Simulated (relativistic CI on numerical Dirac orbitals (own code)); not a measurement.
# Slater and spin-orbit integrals, Bk60+

Method of calculation: Dirac-Coulomb-Breit CI, KLI orbitals optimised for each configuration, model QED, unscaled Slater integrals (own radial code, finite nucleus).

Slater integrals F^k, G^k are unscaled and averaged over j, outside the closed core [Ar] 3d10; ζ comes from projecting the Hamiltonian with its Breit term on Σ l·s of the shell.

- 4s²4p⁶4d: ζ(4d) = 256520 cm⁻¹; <r>(4d) = 0.2811, <r^2>(4d) = 0.09054 (bohr units).
- 4s²4p⁶4f: ζ(4f) = 55147 cm⁻¹; <r>(4f) = 0.2564, <r^2>(4f) = 0.07394 (bohr units).
- 4s²4p⁵4d²: ζ(4p) = 2.1577e+06, F^2(4d,4d) = 353230, F^4(4d,4d) = 240830, F^2(4p,4d) = 351630, G^1(4p,4d) = 430520, G^3(4p,4d) = 276630, ζ(4d) = 255860 cm⁻¹; <r>(4p) = 0.2817, <r^2>(4p) = 0.09033, <r>(4d) = 0.2811, <r^2>(4d) = 0.09056 (bohr units).

Question: Give the Racah parameters of the d shell in 4s²4p⁵4d².

Answer: B = F²/49 − 5F⁴/441 = 4478 cm⁻¹ and C = 35F⁴/441 = 19114 cm⁻¹.

Averages of the first 10 configurations, taken without configuration mixing, which lowers the lowest level and can move excited configurations by several eV; other configurations of the list can lie among them:

```tsv
Configuration	Parity	States	Average energy above the lowest level (eV)
4s²4p⁶4d	even	10	50.1
4s²4p⁶4f	odd	14	388.7
4s²4p⁵4d²	odd	270	482.2
4s²4p⁵4d4f	even	840	817.3
4s4p⁶4d²	even	90	937.1
4s4p⁶4d4f	odd	280	1272.4
4s²4p⁶5s	even	2	1145.5
4s²4p⁶5p	odd	6	1348.7
4p⁶4d³	even	120	1831.0
4p⁵4d⁴	odd	1260	2258.6
```

Cost: the run behind this needed 1.7 s on one thread of Arm Neoverse V1. The host was shared with other jobs, which can slow a run.
